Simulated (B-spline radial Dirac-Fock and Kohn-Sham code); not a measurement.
**Photoemission from Np at 1820 eV, detector at θ = 54.7°, φ = 180°**

System: the free neptunium atom, [Rn] 5f4 6d1 7s2. Level of theory: Dirac-Hartree-Slater photoionisation with a Latter tail; cross sections with all multipoles, angular parameters from the dipole term and its interference with E2; a radial atomic solver. Thresholds are tabulated edges, those marked * orbital energies of the model. For linearly polarised light dσ/dΩ = σ/(4π) [1 + β P₂(cos θ) + (δ + γ cos²θ) sin θ cos φ], with θ from the polarisation vector and φ the angle between the beam and the projection of the electron momentum on the plane normal to the polarisation. The dipole factor is 1 + βP₂ and the non-dipole term is the rest of the bracket. Open shells are filled statistically over j.

Input of the calculation (task.json; shells as n, l, electrons):

```json
{"items": [{
  "Z": 93,
  "q": 0,
  "cfg": [[1, 0, 2], [2, 0, 2], [2, 1, 6], [3, 0, 2], [3, 1, 6], [3, 2, 10], [4, 0, 2], [4, 1, 6], [4, 2, 10], [4, 3, 14], [5, 0, 2], [5, 1, 6], [5, 2, 10], [5, 3, 4], [6, 0, 2], [6, 1, 6], [6, 2, 1], [7, 0, 2]],
  "A": 237,
  "rrms": 5.7436,
  "do": "xps",
  "hv": [52.6, 54.1, 60, 64.9, 80, 88.7, 122.0, 150, 200, 300, 366.0, 400, 809.0, 863.0, 974.0, 1000, 1640.0, 1820.0, 2000, 2120.0, 2640.0, 4400.0, 5280.0, 6200.0, 6410.0, 8200.0, 11000.0, 12200.0, 12600.0, 14000.0],
  "edges": {"K": 118669.0, "L1": 22427.0, "L2": 21600.0, "L3": 17610.0, "M1": 5739.0, "M2": 5366.0, "M3": 4435.0, "M4": 3849.0, "M5": 3664.0, "N1": 1501.0, "N2": 1328.0, "N3": 1085.0, "N4": 816.0, "N5": 771.0, "N6": 414.0, "N7": 403.0, "O1": 338.0, "O2": 274.0, "O3": 206.0, "O4": 109.0, "O5": 101.0}
}]}
```

Launch: `python xray2_run.py task.json out`

```csv
subshell,threshold (eV),σ (kb),β,γ,δ,dipole factor,non-dipole term,dσ/dΩ (kb/sr)
4s,1501.0,21.6,1.50,1.01,0.007,1.001,-0.280,1.24
4p1/2,1328.0,20.5,0.84,0.61,0.105,1.001,-0.252,1.22
4p3/2,1085.0,84.5,1.02,0.41,0.047,1.001,-0.150,5.72
4d3/2,816.0,120,0.83,0.10,0.020,1.001,-0.045,9.13
4d5/2,771.0,178,1.09,0.06,0.015,1.001,-0.028,13.8
4f5/2,414.0,173,0.99,0.10,0.068,1.001,-0.083,12.7
4f7/2,403.0,220,1.00,0.11,0.070,1.001,-0.087,16.0
5s,338.0,7.55,1.65,0.67,0.000,1.001,-0.181,0.493
5p1/2,274.0,7.32,1.47,0.57,-0.007,1.001,-0.149,0.497
5p3/2,206.0,22.8,1.40,0.27,-0.003,1.001,-0.072,1.69
5d3/2,109.0,24.3,1.17,0.00,0.001,1.001,-0.001,1.93
5d5/2,101.0,35.0,1.34,-0.03,0.003,1.001,+0.005,2.80
5f5/2,9.43*,4.20,1.10,0.16,0.064,1.001,-0.095,0.303
5f7/2,8.30*,5.20,1.10,0.17,0.065,1.001,-0.099,0.373
6s,53.83*,1.70,1.68,0.60,-0.001,1.001,-0.163,0.113
6p1/2,34.95*,1.41,1.54,0.50,-0.011,1.001,-0.126,0.0979
6p3/2,24.65*,3.82,1.44,0.24,-0.005,1.001,-0.060,0.286
6d3/2,4.31*,0.174,1.21,0.00,0.000,1.001,+0.001,0.0138
6d5/2,3.69*,0.223,1.37,-0.03,0.003,1.001,+0.006,0.0179
7s,5.64*,0.172,1.68,0.59,-0.001,1.001,-0.161,0.0115
```
